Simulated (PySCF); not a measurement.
Electrostatic solvation of a mixed set.

Level: PBE0/pcSseg-1 in PySCF, non-relativistic, each on one gas-phase PBE0-D3(BJ)/def2-SVP geometry that isn't relaxed in the solvent. The solvent is an IEF-PCM continuum (cavity from Bondi-type radii × 1.2). The model holds no explicit solvent molecules, cavitation or dispersion.

Question: Order them by E(solvent) − E(gas) in acetone (ε = 20.49), most negative first (kJ/mol).
A. `[CH:1]#[C:2][SiH2:3][n:4]1[cH:5][n:6][cH:7][c:8]1[O:9][CH3:10]` with C2–Si3–N4–C5 0°, C7–C8–O9–C10 1°
B. `[O:1]=[CH:2][NH:3][C:4]1=[CH:5][SiH2:6][CH:7]=[CH:8]1` with O1–C2–N3–C4 0°, C2–N3–C4–C5 1°
C. `[CH3:1][O:2][CH2:3][O:4][CH3:5]` with C1–O2–C3–O4 -67°, O2–C3–O4–C5 -67°
D. `[CH3:1][S@@+:2]([AlH3-:3])[CH2:4][c:5]1[cH:6][cH:7][cH:8][o:9]1` with C1–S2–C4–C5 -62°, S2–C4–C5–C6 93°

Answer: D (-42.4), A (-35.6), B (-34.7), C (-15.7).

| SMILES | charge | ΔE (kJ/mol) | polarisation term (kJ/mol) | HOMO shift (eV) | dipole gas (D) | dipole solvent (D) | atoms |
| --- | --- | --- | --- | --- | --- | --- | --- |
| C[S@@+]([AlH3-])Cc1ccco1 | 0 | -42.4 | -49.8 | +0.16 | 5.23 | 6.73 | 20 |
| C#C[SiH2]n1cncc1OC | 0 | -35.6 | -41.2 | -0.20 | 2.98 | 3.84 | 18 |
| O=CNC1=C[SiH2]C=C1 | 0 | -34.7 | -43.0 | +0.02 | 3.90 | 5.37 | 15 |
| COCOC | 0 | -15.7 | -17.1 | -0.06 | 0.29 | 0.25 | 13 |

The polarisation term is half the interaction of the solute with the induced surface charges.

Time and hardware: 8 timed runs behind this (PBE0/pcSseg-1 NMR shielding; inputs of 13 to 20 atoms) took 9 to 70 s of wall time each (median 51 s), on one thread of various Arm Neoverse and Intel Xeon processors (where recorded). Some hosts were shared, so the times are rough.
